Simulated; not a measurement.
Results of a calculation; reference values are marked as such.
All-electron atom: Db II in [Rn] 5f14 6d2 7s2. Level of theory: Dirac Kohn-Sham, PBEsol, spin-unpolarised, spherical densities, point nucleus; open shells fill j = l - 1/2 first (a radial shooting solver on a logarithmic mesh with Libxc functionals).

Normalised radial functions P(r) = r R(r) (large component), r in bohr:

| r | 5f7/2 | 7s1/2 |
|---|---|---|
| 0.001044 | 0.0000 | 0.0393 |
| 0.001674 | 0.0000 | 0.0483 |
| 0.002663 | 0.0000 | 0.0554 |
| 0.004269 | 0.0000 | 0.0562 |
| 0.006845 | 0.0001 | 0.0429 |
| 0.01097 | 0.0004 | 0.0072 |
| 0.01759 | 0.0022 | -0.0472 |
| 0.02798 | 0.0108 | -0.0823 |
| 0.04486 | 0.0466 | -0.0300 |
| 0.07191 | 0.1628 | 0.0947 |
| 0.1153 | 0.4128 | 0.0573 |
| 0.1834 | 0.6243 | -0.1474 |
| 0.294 | 0.2739 | 0.0295 |
| 0.4713 | -0.6842 | 0.1883 |
| 0.7556 | -1.1427 | -0.2695 |
| 1.202 | -0.7499 | -0.1324 |
| 1.927 | -0.2599 | 0.5405 |
| 3.089 | -0.0465 | 0.6259 |
| 4.952 | -0.0031 | 0.2238 |
| 7.875 | 0.0000 | 0.0229 |

5f7/2: eigenvalue -29.756 eV, 1 radial node at r = 0.341 bohr, <r> = 0.915 bohr, 90 % of the charge inside 1.43 bohr. 7s1/2: eigenvalue -13.290 eV, 6 radial nodes at r = 0.0118, 0.0505, 0.131, 0.283, 0.585, 1.32 bohr, <r> = 2.90 bohr, 90 % of the charge inside 4.19 bohr.

The run behind this took 0.28 s on one thread of Intel Xeon Platinum 8488C. The host was shared with other jobs, which can slow a run.
